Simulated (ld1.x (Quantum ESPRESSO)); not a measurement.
# LDA (PZ) ultrasoft dataset for aluminium, scalar-relativistic all-electron reference.

- Element: Al (Z = 13)
- Generator: ld1.x (Quantum ESPRESSO) 7.5
- Type: ultrasoft
- Functional: LDA (PZ)
- Relativity: scalar-relativistic
- Frozen core: [Ne]
- Valence charge: 3
- Reference configuration: 3s2 3p1
- Partial waves: 3s (bound): rcut 1.20, rcutus 1.55 bohr; 3s channel at -0.25 Ry: rcut 1.20, rcutus 1.55 bohr; 3p (bound): rcut 1.90, rcutus 2.45 bohr; 3p channel at 0.4 Ry: rcut 1.90, rcutus 2.45 bohr
- Local potential: all-electron potential smoothed inside 1.55 bohr (lloc = -1)
- Core correction: none
- Augmentation charge: PSQ, inside the norm-conserving radii

All-electron outer shells of the reference configuration (LDA (PZ), scalar-relativistic, ld1.x):

```csv
shell,level (eV),outermost node (bohr),outermost maximum (bohr)
2s,-107.50,0.17,0.50
2p,-69.71,–,0.43
3s,-7.84,0.80,2.06
3p,-2.79,0.82,2.64
```

Q: Does the generator finish with these settings?

A: No. ld1.x (Quantum ESPRESSO) 7.5 stopped with "run_pseudo: Errors in PS-KS equation": the pseudo-atom solver did not find the valence states with the expected number of nodes, which is the usual sign of a ghost state. Before that it printed "Warning: n=1, l=0 expected 0 nodes, found 1".

The run behind this lasted 0.41 s of wall time on one thread (processor not recorded).
